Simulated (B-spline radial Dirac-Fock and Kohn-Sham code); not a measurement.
**The free flerovium atom: differential elastic cross section for electrons at 1.75 keV**

The computed values come from a radial atomic solver: relativistic (Dirac) partial waves in the static field of the Dirac-Fock atom with Furness-McCarthy exchange, without polarisation or absorption potentials.

The run's input, task.json:

```json
{"items": [{
  "Z": 114,
  "q": 0,
  "cfg": [[1, 0, 2], [2, 0, 2], [2, 1, 6], [3, 0, 2], [3, 1, 6], [3, 2, 10], [4, 0, 2], [4, 1, 6], [4, 2, 10], [4, 3, 14], [5, 0, 2], [5, 1, 6], [5, 2, 10], [5, 3, 14], [6, 0, 2], [6, 1, 6], [6, 2, 10], [7, 0, 2], [7, 1, 2]],
  "A": 290,
  "rrms": 6.1036,
  "do": "elastic",
  "energies": [[1750.0, 0]],
  "theta": [0, 10, 20, 30, 40, 50, 60, 70, 80, 90, 100, 110, 120, 130, 140, 150, 160, 170, 180]
}]}
```

Launch: `python xray2_run.py task.json out`

| θ (°) | dσ/dΩ (a₀²/sr) | Sherman function |
| --- | --- | --- |
| 0 | 280 | 0.000 |
| 10 | 15.2 | 0.004 |
| 20 | 2.09 | -0.024 |
| 30 | 0.715 | -0.028 |
| 40 | 0.397 | 0.110 |
| 50 | 0.233 | 0.149 |
| 60 | 0.0966 | -0.154 |
| 70 | 0.0814 | -0.368 |
| 80 | 0.153 | 0.021 |
| 90 | 0.144 | 0.245 |
| 100 | 0.0376 | 0.645 |
| 110 | 0.0182 | -0.847 |
| 120 | 0.146 | -0.277 |
| 130 | 0.217 | -0.146 |
| 140 | 0.0964 | -0.104 |
| 150 | 0.00519 | -0.364 |
| 160 | 0.257 | -0.032 |
| 170 | 0.755 | -0.014 |
| 180 | 1.01 | 0.000 |

The total elastic cross section is 9.92 a₀², the first transport cross section 1.89 a₀² and the second, weighted with (3/2) sin²θ, 1.93 a₀². The mean deflection is ⟨1 − cos θ⟩ = 0.190, and 7.9 % of the collisions scatter beyond 90°.

On this grid of angles the cross section has minima near 70°, 110°, 150°, from interference among the few low partial waves with large phase shifts.

Phase shifts modulo π (rad) for κ = −1 to −5: 0.019, 0.601, -1.498, -0.398, 0.913.
